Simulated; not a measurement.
Two members of one family (Series AlX3), computed with an electronic-structure code in the gas phase. The two geometries come from different levels. Binding counts from free atoms in the multiplicity of their measured ground term, without zero-point energy. The structures are stationary points that may keep the symmetry of their start.

First: AlMe3 (singlet, charge 0, PBE-D4/def2-SVP geometry).

Cartesian coordinates in Å:
```
Al -0.0053 -0.0073 0.0012
C -1.5959 1.1057 -0.3518
H -1.9076 1.1194 -1.4161
H -1.4140 2.1604 -0.0438
H -2.4665 0.7644 0.2505
C 0.6634 -0.2164 1.8463
H 1.6937 0.1924 1.9383
H 0.7424 -1.2908 2.1251
H 0.0367 0.2854 2.6121
C 0.9271 -0.8968 -1.4931
H 1.7891 -1.5211 -1.1789
H 1.3055 -0.1472 -2.2228
H 0.2312 -1.5482 -2.0670
```

| level | HOMO (eV) | LUMO (eV) | gap (eV) | binding per atom (eV) |
| --- | --- | --- | --- | --- |
| PBE-D4/def2-SVP | -6.19 | -1.12 | 5.08 | 3.80 |
| PBE-D4/def2-TZVP | -6.28 | -1.18 | 5.10 | 3.79 |
| r2SCAN-D4/def2-TZVP | -6.54 | -0.83 | 5.72 | 3.77 |
| PBE0-D4/def2-SVP | -7.51 | -0.34 | 7.17 | 3.78 |
| PBE0-D4/def2-TZVP | -7.55 | -0.40 | 7.15 | 3.76 |

Second: Al(OMe)3 (singlet, charge 0, PBE0-D4/def2-SVP geometry).

```csv
atom,x (Å),y (Å),z (Å)
Al1,-0.001,-0.002,-0.001
O2,-1.028,-1.308,-0.288
C3,-1.959,-2.058,0.418
H4,-2.107,-1.701,1.453
H5,-1.648,-3.117,0.474
H6,-2.942,-2.034,-0.087
O7,0.993,0.577,-1.232
C8,1.264,0.287,-2.562
H9,0.678,-0.567,-2.947
H10,2.334,0.045,-2.699
H11,1.044,1.158,-3.205
O12,0.031,0.725,1.520
C13,0.695,1.772,2.145
H14,1.239,1.411,3.036
H15,-0.022,2.539,2.490
H16,1.428,2.272,1.487
```

Task: Estimate how these quantities change from the first to the second (second minus first).

Result: 
| level | Δ HOMO (eV) | Δ LUMO (eV) | Δ gap (eV) | Δ binding per atom (eV) |
| --- | --- | --- | --- | --- |
| PBE-D4/def2-SVP | 0.10 | 0.27 | 0.16 | 0.37 |
| PBE-D4/def2-TZVP | -0.05 | 0.08 | 0.13 | 0.36 |
| r2SCAN-D4/def2-TZVP | -0.11 | 0.18 | 0.29 | 0.32 |
| PBE0-D4/def2-SVP | -0.18 | 0.39 | 0.58 | 0.31 |
| PBE0-D4/def2-TZVP | -0.33 | 0.19 | 0.52 | 0.30 |

Time and hardware: 16 timed runs behind this (inputs of 13 to 16 atoms) took 0.85 to 25 s of wall time each (median 3.2 s), on 2 to 4 threads of AMD EPYC 7R13 or Arm Neoverse V1, plus one NVIDIA H100 GPU for 5 of the runs. Among them: PBE-D4/def2-SVP single point (2 runs, 13 to 16 atoms), 0.85 to 1.9 s each on 2 to 4 threads; PBE0-D4/def2-SVP single point (2 runs, 13 to 16 atoms), 0.9 to 2.8 s each on 2 to 4 threads; PBE-D4/def2-SVP relaxation (13 atoms), 4.7 s on 4 threads; PBE0-D4/def2-SVP relaxation (16 atoms), 25 s on 2 threads. Each time covers all that its run computed. The hosts and some GPUs were shared, so the times are rough. The program was a development build.
